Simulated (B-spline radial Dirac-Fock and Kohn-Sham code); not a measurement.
In the model described below, an M5 (3d5/2) vacancy in mendelevium as Md³⁺, configuration [Rn] 5f12, inside a Watson sphere of charge -3 and radius 2.4 Å (a model of the Madelung potential; inside it an electron's potential energy is raised by 18.0 eV), lives for 0.14 fs, which corresponds to a natural width of 4.80 eV. Out of 1000 such holes, about 65 decay by emitting a photon and the rest by ordinary Auger emission. The strongest X-ray line is Mα1 (M5-N7) (its energy is left out as unreliable), with 84 % of the radiative rate. The strongest electron group is M5-N6N7 (its energy is left out as unreliable), with 17 % of the non-radiative rate.

Level of theory: one-electron (LDA, Dirac) transition rates at Dirac-Fock energies; a radial atomic solver.

Values without a named source are computed, but for edge energies of neutral atoms, which are taken from tables.
